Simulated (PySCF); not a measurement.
# Telling isomers of C6H4F2O apart by NMR

How the numbers were obtained: geometry: GFN2-xTB, σ from GIAO-PBE0/pcSseg-1, in PySCF 2.14 (averaged over atoms made equivalent by symmetry, fast rotation or ring inversion, no solvent, one computed conformer, relativity neglected).

δ = σ(ref) − σ, references computed at the same level: TMS for $^{1}$H (σref 31.72) and $^{13}$C (σref 186.93). Splittings of carbon signals by F and P are missing where no couplings were computed. Where no couplings were computed, multiplicities follow the n + 1 count of equivalent neighbours, and m marks all less simple cases (inequivalent or close neighbours, rings, F or P nearby). Shifts are as computed. Against solution values, carbons near 30 ppm lie about +3 ppm off and those near 130 ppm about +5 ppm (rms about the fit 2.1 ppm; single classes can miss by 10 ppm). Of 1328 compounds with measured shifts, 309 miss one by over three times the rms of a fit or turn the order of signals round; such compounds aren't used in these exercises. Signals without a measured value on file couldn't be tested in this way; 1H shifts scatter by 0.2 ppm about their fit, and single ones miss by 0.5 ppm. OH and NH positions are gas-phase values without hydrogen bonding to other molecules.

(1) Tabulate the signals of `Oc1c(F)cccc1F`, `Oc1cc(F)ccc1F` and their relative energies.

(2) What is the quickest way to tell Oc1c(F)cccc1F from Oc1cc(F)ccc1F?

Answers

(1) 
```json
{"SMILES": "Oc1c(F)cccc1F", "carbon types": "3×C 3×CH", "δC": "161.1, 141.6, 123.0, 117.7", "δH": "7.21 (m, 2H), 7.02 (m, 1H), 4.91 (br s, 1H)", "E rel. (kcal/mol)": "3.3"}
{"SMILES": "Oc1cc(F)ccc1F", "carbon types": "3×C 3×CH", "δC": "169.1, 155.8, 152.9, 121.7, 111.6, 109.9", "δH": "7.35 (m, 1H), 7.04 (m, 1H), 6.77 (m, 1H), 5.22 (br s, 1H)", "E rel. (kcal/mol)": "0.0"}
```

Energies are electronic energies at PBE0/pcSseg-1 on these geometries, without zero-point or thermal terms, each for the one conformer computed, which needn't be the lowest.

(2) Count the carbon signals: 4 against 6. The first has an aromatic carbon bearing oxygen (C) at 141.6 ppm, the second an aromatic carbon bearing oxygen (C) at 152.9 ppm. Their most deshielded carbons lie at 161.1 and 169.1 ppm.

Of two timed runs behind this (PBE0/pcSseg-1 NMR shielding; inputs of 13 atoms), the shorter took 16 s of wall time and the longer 27 s, on one thread of AMD EPYC 9R14 (where recorded). Some hosts were shared with other jobs.
